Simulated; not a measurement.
A set of 12 reactions (group exchange), with CCSD(T)/CBS values in kJ/mol:

```json
{"reaction": "`C[Si](O)(F)[AlH][OH]` + `O[SiH3]` → `[OH][AlH][SiH2]O` + `C[SiH](O)F`", "ΔE": "-4.3"}
{"reaction": "`F[CH]([AlH2])[SiH2][SiH3]` + `C#C` → `C#C[SiH2][CH](F)[AlH2]` + SiH₄", "ΔE": "-57.1"}
{"reaction": "`C=C(F)[SiH2]Cl` + `SS[SiH2]Cl` → `Cl[SiH2]S[SiH2]Cl` + `C=C(F)S`", "ΔE": "-64.4"}
{"reaction": "`C=C(F)[SiH2]Cl` + `[AlH3]` → `C=C(F)[SiH2][AlH2]` + HCl", "ΔE": "88.3"}
{"reaction": "`OBN[SiH3]` + CH₄ → `CBN[SiH3]` + H₂O", "ΔE": "124.1"}
{"reaction": "`[SiH3][Se][GaH][Cl]` + `N[SiH3]` → `N[SiH2][Se][SiH3]` + `[Cl][GaH2]`", "ΔE": "36.1"}
{"reaction": "`C#CC[SiH](F)Cl` + `CCF` → `C[C@H](F)[Si@H](F)Cl` + `C#CC`", "ΔE": "24.0"}
{"reaction": "`FBS` + `CCF` → `FCCBS` + H–F", "ΔE": "122.8"}
{"reaction": "`N#C/C=C/C#N` + `C=C` → `C=C/C=C/C#N` + `C#N`", "ΔE": "-18.5"}
{"reaction": "`SC[TeH]` + `[SiH3][SeH]` → `[SeH][SiH2][TeH]` + CH₃SH", "ΔE": "-99.6"}
{"reaction": "`CB1CC1` + `[CH3][GaH2]` → `[CH3][GaH][B]1CC1` + CH₄", "ΔE": "-17.0"}
{"reaction": "`[SnH3][CH2][SnH3]` + `C=CCCl` → `C=C[CH2][SnH3]` + `Cl[CH2][SnH3]`", "ΔE": "19.9"}
```

Gas-phase electronic energies from the program, PBE0-D4/def2-TZVP geometries. CCSD(T)/CBS is the MP2 limit (def2-TZVPP, def2-QZVPP) plus CCSD(T) − MP2 in def2-TZVPP, frozen cores. This one scheme is used for every species. Double bonds are as drawn, so ΔE can hold a change between cis and trans. DFT in def2-TZVPP. B3LYP here is the variant with VWN-RPA as its local correlation; programs differ in this. Elements past krypton have def2 core potentials. For Ga, Se, Sn, Te outer-core shells are correlated without core-valence functions, which leaves a few kJ/mol of doubt a bond. Scalar relativity is left out up to krypton. One conformer a species, not always the lowest.

**Question.** Give the mean, mean absolute and largest difference (level minus CCSD(T)/CBS, kJ/mol) for: r2SCAN-D4, PBE0-D4, B3LYP-D4, ωB97X-V, ωB97M-V, B2PLYP, r2SCAN, B3LYP, CCSD/def2-TZVPP, CCSD(T)/def2-TZVPP, HF/def2-QZVPP, SCS-MP2/def2-QZVPP, HF/CBS(def2), CCSD/CBS(def2). (Best estimate.)

**Answer.** The calculation gave: 
```csv
level,mean,mean absolute,largest
r2SCAN-D4,-0.6,4.5,10.9
PBE0-D4,-1.6,3.7,-9.4
B3LYP-D4,2.3,4.0,11.0
ωB97X-V,1.4,3.6,9.6
ωB97M-V,1.3,4.7,11.5
B2PLYP,3.5,4.0,14.2
r2SCAN,-0.2,4.7,12.7
B3LYP,4.7,6.1,19.9
CCSD/def2-TZVPP,1.7,2.0,6.3
CCSD(T)/def2-TZVPP,0.7,1.9,3.7
HF/def2-QZVPP,8.7,9.5,29.8
SCS-MP2/def2-QZVPP,2.1,3.9,11.9
HF/CBS(def2),8.8,9.6,29.9
CCSD/CBS(def2),1.0,1.3,2.8
```

The largest T1 diagnostic in the set is 0.014, for `C#N` (customary mark 0.02).

CCSD(T)/CBS is a level of theory with its own doubt, and the functionals carry their triple-zeta basis error, so these figures describe this set and don't rank the functionals.

Wall times of runs on species here (2 to 13 atoms): PBE0-D4/def2-TZVPP single point (45 runs), 0.15 to 9.5 s each on 2 to 4 threads, plus one NVIDIA H100 GPU for one of the runs; B97M-V/def2-TZVPP single point (35 runs), 0.45 to 17 s each on 2 to 4 threads; PBE0-D4/def2-TZVP relaxation (45 runs), 0.65 s to 2.7 min each on 2 to 4 threads, plus one NVIDIA H100 GPU for 3 of the runs; PBE0-D4/def2-TZVP vibrational analysis (35 runs), 0.8 s to 13 min each on 2 to 4 threads, plus one NVIDIA H100 GPU for one of the runs. They ran on various AMD EPYC, Arm Neoverse and Intel Xeon processors (where recorded). Some hosts and some GPUs were shared, so the times are rough. The program was a development build.
